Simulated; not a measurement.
A set of 12 reactions (ligand exchange), with CCSD(T)/CBS values in kJ/mol:

| reaction | ΔE |
| --- | --- |
| `C[SiH2][GaH][Cl]` + H₂S → `[SH][GaH][Cl]` + `C[SiH3]` | -78.0 |
| `N[SiH2][AlH2]` + `F/C=C\S` → `F/C=C/[S][AlH2]` + `N[SiH3]` | -113.3 |
| `CCBNC` + H–F → `CNBF` + `CC` | -131.3 |
| `CS[SiH](N)[SiH3]` + `C=N` → `C=N[SiH](N)[SiH3]` + CH₃SH | 25.2 |
| `[OH][Sb]([F])[F]` + HCl → `[F][Sb]([F])[Cl]` + H₂O | -35.8 |
| `CB[CH2][GaH2]` + `N[SiH](O)F` → `CBO[SiH](N)F` + `[CH3][GaH2]` | -100.4 |
| `O[SiH2][GeH2][OH]` + `SS` → `[OH][GeH2][S]S` + `O[SiH3]` | -55.1 |
| `[SiH3][O][In]([Cl])[O][SiH3]` + H–F → `[F][In]([Cl])[O][SiH3]` + `O[SiH3]` | -1.9 |
| `C#C[SiH2][SiH2]C` + H₂S → `C#C[SiH2]S` + `C[SiH3]` | -54.2 |
| `N[SiH2][AlH2]` + `C[SiH2]O` → `C[SiH2]O[SiH2]N` + `[AlH3]` | -136.2 |
| `C[O][Mg][O][SiH3]` + `N=C(F)F` → `FC(F)=N[SiH3]` + `C[O][Mg][OH]` | 76.2 |
| `[SiH3]O[SiH](Cl)Cl` + `N[SiH](O)O` → `O[SiH](O)N[SiH](Cl)Cl` + `O[SiH3]` | 52.7 |

Calculated with an electronic-structure code (gas phase, PBE0-D4/def2-TZVP geometries, no zero-point term in ΔE). CCSD(T)/CBS is the MP2 limit (def2-TZVPP, def2-QZVPP) plus CCSD(T) − MP2 in def2-TZVPP, frozen cores. This one scheme is used for every species. Double bonds are as drawn, so ΔE can hold a change between cis and trans. Functionals use def2-TZVPP. B3LYP here is the variant with VWN-RPA as its local correlation; programs differ in this. def2 core potentials past Kr. For Ga, Ge, In, Mg, Sb outer-core shells are correlated without core-valence functions, which leaves a few kJ/mol of doubt a bond. Scalar relativity is left out up to krypton. Each species was taken in one conformer, which may not be the lowest.

(1) Give the mean, mean absolute and largest difference (level minus CCSD(T)/CBS, kJ/mol) for: PBE-D4, r2SCAN-D4, PBE0-D4, B3LYP-D4, ωB97X-V, ωB97M-V, B2PLYP, PBE0, B3LYP, HF/def2-TZVPP, MP2/def2-TZVPP, SCS-MP2/def2-TZVPP, CCSD(T)/def2-TZVPP, MP2/def2-QZVPP. (Best estimate.)

The largest T1 diagnostic in the set is 0.015, for `[F][In]([Cl])[O][SiH3]` (customary mark 0.02).

CCSD(T)/CBS is a level of theory with its own doubt, and the functionals carry their triple-zeta basis error, so these figures describe this set and don't rank the functionals.

## Answers

(1) The calculation gave: 
```
             level  mean  mean absolute  largest
            PBE-D4   3.1            9.5     26.1
         r2SCAN-D4  -2.5            3.9    -14.1
           PBE0-D4   1.6            6.5     17.2
          B3LYP-D4  -2.1            5.3    -12.4
           ωB97X-V  -2.0            4.4    -13.4
           ωB97M-V  -4.0            4.5    -12.1
            B2PLYP  -3.8            5.7    -15.9
              PBE0   0.8            6.8     20.4
             B3LYP  -3.2            8.4    -21.9
     HF/def2-TZVPP  -9.1           14.3    -35.9
    MP2/def2-TZVPP  -3.8            5.5    -14.4
SCS-MP2/def2-TZVPP  -4.1            5.7    -11.0
CCSD(T)/def2-TZVPP   0.0            1.9      7.7
    MP2/def2-QZVPP  -3.9            5.0    -14.9
```

Wall-clock times of runs on species here (2 to 15 atoms): PBE-D4/def2-TZVPP single point (42 runs), 0.2 to 17 s each on 2 to 4 threads, plus one NVIDIA H100 GPU for 3 of the runs; B3LYP-D4/def2-TZVPP single point (42 runs), 0.25 to 25 s each on 2 to 4 threads, plus one NVIDIA H100 GPU for 3 of the runs; wB97X-V/def2-TZVPP single point (42 runs), 0.4 to 36 s each on 2 to 4 threads, plus one NVIDIA H100 GPU for 3 of the runs; CCSD(T)/def2-QZVPP single point (16 runs), 0.75 s to 4.8 min each on 2 to 4 threads, plus one NVIDIA H100 GPU for 6 of the runs; MP2/def2-QZVPP single point (25 runs), 3.9 to 43 s each on 2 to 4 threads, plus one NVIDIA H100 GPU for 4 of the runs; PBE0-D4/def2-TZVP vibrational analysis (32 runs), 0.8 s to 4.2 min each on 2 to 4 threads. They ran on various AMD EPYC, Arm Neoverse and Intel Xeon processors (where recorded). Some hosts and some GPUs were shared, so the times are rough. The program was a development build.
